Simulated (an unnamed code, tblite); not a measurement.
Forces on BC₅ at its PBE-D4/def2-SVP geometry. The state is a doublet with charge 0.

The xTB rows come from tblite. At PBE-D4/def2-TZVP the charge 0 doublet is spin-contaminated (final ⟨S²⟩ up to 1.76, 0.75 for a pure state). The geometry of the doublet was relaxed on an unsound state (⟨S²⟩ 1.76, where a pure state has 0.75). Another isomer (doublet) lies 1.02 eV lower at PBE0-D4/def2-TZVP; other spin states weren't run for this one.

GFN1-xTB (tblite), largest force 3.20 eV/Å:

```xyz
6
positions Å, forces eV/Å
B     1.709    0.208   -2.848    0.714    0.092   -1.272
C     0.997    0.121   -1.653   -1.568   -0.201    2.778
C    -1.010   -0.123    1.679   -0.790   -0.097    1.330
C     0.329    0.040   -0.543    0.645    0.083   -1.149
C    -1.689   -0.205    2.802    1.375    0.166   -2.278
C    -0.337   -0.041    0.563   -0.377   -0.044    0.591
```

GFN2-xTB (tblite), largest force 2.29 eV/Å:

```
B -0.680 -0.088 1.220
C 0.177 0.032 -0.465
C -0.740 -0.087 1.189
C -0.406 -0.053 0.734
C 1.187 0.143 -1.955
C 0.462 0.053 -0.724
```

PBE-D4/def2-TZVP (unnamed code), largest force 0.57 eV/Å:

```
B -0.281 -0.034 0.471
C -0.112 -0.014 0.187
C 0.043 0.005 -0.072
C 0.010 0.002 -0.023
C 0.297 0.036 -0.489
C 0.043 0.005 -0.074
```

Wall times with 6 atoms in the input: PBE-D4/def2-TZVP single point in the unnamed code, 13 s on 4 threads. Ran on Intel Xeon Platinum 8488C. The hosts were shared with other jobs. The unnamed code was a development build.
